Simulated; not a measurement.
Reactions of BBrClHS, SMILES `SB(Cl)Br`.

Gas-phase electronic energies from the program, PBE0-D4/def2-TZVP geometries. CBS: MP2 limit from def2 TZ/QZ plus the TZ coupled-cluster correction, frozen cores. This one scheme is used for every species. DFT in def2-TZVPP. def2 core potentials past Kr. For Br, Hf, In, K, Mg, Ti outer-core shells are correlated without core-valence functions, which leaves a few kJ/mol of doubt a bond. Scalar relativity is left out up to krypton. Each species was taken in one conformer, which may not be the lowest.

```
                                                                    reaction  ωB97M-V (kJ/mol)
                                   `SB(Cl)Br` + `CCBS` → `ClBBr` + `CCB(S)S`                -1
          `SB(Cl)Br` + `[F][Al]([F])[Cl]` → `ClB(Cl)Br` + `[F][Al]([F])[SH]`                37
`SB(Cl)Br` + `[F][Ti]([F])([F])[Br]` → `ClB(Br)Br` + `[F][Ti]([F])([F])[SH]`                63
                  `SB(Cl)Br` + `[CH3][Mg][OH]` → `CB(Cl)Br` + `[OH][Mg][SH]`               -85
        `SB(Cl)Br` + `[NH2][In]([F])[F]` → `FB(Cl)Br` + `[NH2][In]([F])[SH]`              -105
 `SB(Cl)Br` + `[F][Hf]([F])([F])[Br]` → `FB(S)Cl` + `[F][Hf]([F])([Br])[Br]`               -42
                   `SB(Cl)Br` + `N[SiH](O)C=S` → `S=CB(S)Cl` + `N[SiH](O)Br`               -46
                     `SB(Cl)Br` + `Cl[SiH]1CO1` → `SB(Cl)Cl` + `Br[SiH]1CO1`                -5
                                     `SB(Cl)Br` + `FCF` → `SBCl` + `FC(F)Br`               117
                             `SB(Cl)Br` + `C[O][K]` → `COB(S)Br` + `[Cl][K]`              -202
```

(1) Give the CCSD(T)/CBS values in the same order. (An estimate is asked.)

Largest T1 diagnostic: 0.025, for `[F][Ti]([F])([F])[SH]`.

## Answers

(1) The program gave: -2, 40, 62, -83, -99, -41, -44, -3, 125, -199 kJ/mol.

Wall-clock times of runs on species here (2 to 12 atoms): PBE0-D4/def2-TZVPP single point (31 runs), 0.45 to 17 s each on 2 to 4 threads; wB97M-V/def2-TZVPP single point (31 runs), 1.6 to 33 s each on 2 to 4 threads; CCSD(T)/def2-TZVPP single point (31 runs), 1.1 s to 3.6 min each on 2 to 4 threads, plus one NVIDIA H100 GPU for 4 of the runs; PBE0-D4/def2-TZVP vibrational analysis (30 runs), 7 s to 4.3 min each on 2 to 4 threads. They ran on various AMD EPYC, Arm Neoverse and Intel Xeon processors (where recorded). Some hosts and some GPUs were shared, and the program was a development build.
